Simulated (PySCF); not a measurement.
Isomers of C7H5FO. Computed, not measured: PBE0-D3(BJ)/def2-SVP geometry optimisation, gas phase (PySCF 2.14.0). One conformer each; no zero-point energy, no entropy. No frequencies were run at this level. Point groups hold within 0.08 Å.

Question: Rank from lowest to highest electronic energy at this level (kcal/mol).
A. `[O:1]=[CH:2][c:3]1[cH:4][cH:5][c:6]([F:7])[cH:8][cH:9]1` with O1–C2–C3–C4 -1°
B. `[O:1]=[C:2]([F:3])[c:4]1[cH:5][cH:6][cH:7][cH:8][cH:9]1` with O1–C2–C4–C5 180°
C. `[O:1]=[CH:2][c:3]1[cH:4][cH:5][cH:6][c:7]([F:8])[cH:9]1` with O1–C2–C3–C4 0°
D. `[O:1]=[CH:2][c:3]1[cH:4][cH:5][cH:6][cH:7][c:8]1[F:9]` with O1–C2–C3–C4 0°

Answer: B (0.0), A (17.7), C (18.6), D (18.9).

Neighbours under 2.5 kcal/mol apart (O=Cc1ccc(F)cc1 and O=Cc1cccc(F)c1; O=Cc1cccc(F)c1 and O=Cc1ccccc1F) can change places with a better method, another conformer or zero-point energy.

| SMILES | E (Eh) | E rel (kcal/mol) | dipole (D) | point group | A, B, C (MHz) |
| --- | --- | --- | --- | --- | --- |
| O=C(F)c1ccccc1 | -444.03403 | 0.0 | 3.70 | Cs | 3847, 1217, 924.7 |
| O=Cc1ccc(F)cc1 | -444.00585 | 17.7 | 2.20 | Cs | 5108, 978.7, 821.4 |
| O=Cc1cccc(F)c1 | -444.00432 | 18.6 | 1.95 | Cs | 3684, 1116, 856.6 |
| O=Cc1ccccc1F | -444.00388 | 18.9 | 3.26 | Cs | 2568, 1567, 973.3 |

How do the relative energies change in single points at PBE0/pcSseg-1 (no added dispersion term) on the same geometries?

```csv
SMILES,PBE0-D3(BJ)/def2-SVP (kcal/mol),PBE0/pcSseg-1 (kcal/mol),shift
O=C(F)c1ccccc1,0.0,0.0,0.0
O=Cc1ccc(F)cc1,17.7,17.6,-0.1
O=Cc1cccc(F)c1,18.6,18.6,0.0
O=Cc1ccccc1F,18.9,19.1,+0.2
```

Each column counts from its own lowest isomer. The order is unchanged; the largest shift is 0.2 kcal/mol.

Wall-clock times with 14 atoms in the input: PBE0/pcSseg-1 NMR shielding (4 runs), 20 to 21 s each; PBE0-D3(BJ)/def2-SVP geometry optimisation (4 runs), 44 to 93 s each. They ran on one thread (processor not recorded). The times give a sense of scale, and aren't a controlled comparison.
